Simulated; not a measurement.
Geometry optimisation, RKS B3LYP-D4/6-31G*.

Input file:

```yaml
crystal:
  periodic: [false, false, false]
  atoms:
    - { symbol: Al, position_ang: [0.007085, -0.157065, -0.085564] }
    - { symbol: F, position_ang: [-0.005082, -0.335065, 1.587589] }
    - { symbol: C, position_ang: [1.750049, -0.086618, -0.970798] }
    - { symbol: H, position_ang: [2.151004, -1.088184, -1.177143] }
    - { symbol: H, position_ang: [1.687188, 0.431166, -1.936928] }
    - { symbol: H, position_ang: [2.502164, 0.429455, -0.362492] }
    - { symbol: C, position_ang: [-1.737625, -0.082187, -0.965877] }
    - { symbol: H, position_ang: [-2.367967, -0.949456, -0.730273] }
    - { symbol: H, position_ang: [-2.303486, 0.80045, -0.639514] }
    - { symbol: H, position_ang: [-1.649512, -0.027972, -2.058126] }
    - { symbol: H, position_ang: [0.065163, 2.361971, 1.04948] }
    - { symbol: H, position_ang: [0.046818, 1.786404, 1.459347] }
basis:
  gaussian: { orbitals: "6-31G*" }
hamiltonian:
  xc: b3lyp
  dispersion: d4
relax:
  f_tol: 0.03
  max_steps: 50
```

Command:

```bash
$ dft run input.yaml --threads 1 --pin off --max-ram 2048MiB --backend cpu --events-out ev --progress --plain --runs-dir out
```

Question: Where does it end, and by what steps?

Answer: The forces met the threshold. The force dipped under the threshold on the way, but the program's further checks kept it going. After 18 steps the energy has fallen by 0.080 eV; H11 moved furthest, 0.82 Å.

| step | energy less start (eV) | largest force component (eV/Å) | accepted |
| --- | --- | --- | --- |
| 0 | 0.0000 | 1.372 | yes |
| 1 | -0.0640 | 0.320 | yes |
| 2 | -0.0693 | 0.377 | yes |
| 3 | -0.0734 | 0.319 | yes |
| 4 | -0.0741 | 0.277 | yes |
| 5 | -0.0757 | 0.038 | yes |
| 6 | -0.0759 | 0.040 | yes |
| 7 | -0.0758 | 0.297 | no |
| 8 | -0.0753 | 0.062 | no |
| 9 | -0.0760 | 0.009 | yes |
| 10 | -0.0769 | 0.076 | yes |
| 11 | -0.0768 | 0.307 | no |
| 12 | -0.0777 | 0.028 | yes |
| 13 | -0.0782 | 0.094 | yes |
| 14 | -0.0789 | 0.138 | yes |
| 15 | -0.0792 | 0.087 | yes |
| 16 | -0.0797 | 0.058 | yes |
| 17 | -0.0800 | 0.006 | yes |
| 18 | -0.0801 | 0.017 | yes |

```xyz
12
Properties=species:S:1:pos:R:3
Al 0.007 -0.197 -0.211
F 0.010 -0.265 1.460
C 1.757 -0.191 -1.082
H 2.187 -1.202 -1.092
H 1.707 0.150 -2.123
H 2.471 0.448 -0.548
C -1.750 -0.160 -1.070
H -2.342 -1.042 -0.796
H -2.327 0.715 -0.744
H -1.684 -0.127 -2.164
H 0.060 2.844 1.708
H 0.051 2.109 1.831
```

Time of the run: 66 s on 1 thread of Arm Neoverse V2, with other jobs on the host, peak memory 0.16 GiB.
